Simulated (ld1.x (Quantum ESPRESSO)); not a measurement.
**polonium (Po): TM pseudisation with LDA (PZ), fully relativistic reference atom.**

Po, norm-conserving Troullier–Martins (Kleinman–Bylander form), made with ld1.x (Quantum ESPRESSO) 7.5 (LDA (PZ), fully relativistic). Core [Xe] 4f14, reference 5d10 6s2 6p4. Waves: 6p (bound): rc 1.70 bohr; 5d (bound): rc 1.45 bohr; 5f channel at -0.2 Ry: rc 1.40 bohr; 6s (bound): rc 1.60 bohr. Local part: the s channel. Core correction: Bessel-smoothed model core, default radius (core density twice the valence density).

Open shells are filled in proportion to 2j + 1 (rel_dist='average').

Poles of the logarithmic derivatives, all-electron (AE) and pseudo (PS). s: poles at 4.3 (AE) and 3.0 (PS) Ry. p1/2: poles at no energy (AE) and no energy (PS) Ry. p3/2: poles at no energy (AE) and no energy (PS) Ry. d3/2: poles at -1.8 (AE) and -1.8 (PS) Ry. d5/2: poles at -1.4 (AE) and -1.4 (PS) Ry. f5/2: poles at 4.9 (AE) and no energy (PS) Ry. f7/2: poles at 5.0 (AE) and no energy (PS) Ry. Test radius 1.85 bohr.

* Cutoffs needed: 90 Ry and 140 Ry (the cutoffs (Ry, on a coarse ladder) from which the occupation-weighted sum of valence levels, in a spherical-Bessel basis at the reference potential, stays within 10 and 1 mRy of its value at 400 Ry)
* Ghost test: ghost state, extra bound levels that the all-electron valence spectrum of the same l lacks: p3/2 at -518.9 eV; a true bound ghost makes a file unfit for plane-wave use (spherical-Bessel basis up to 400 Ry, 20 bohr box)
* Largest excitation error: -67 meV (all-electron minus pseudo) for 5d9 6s2 6p4, out of 7 test configurations

The run behind this took 2.9 s of wall time on one thread (processor not recorded).
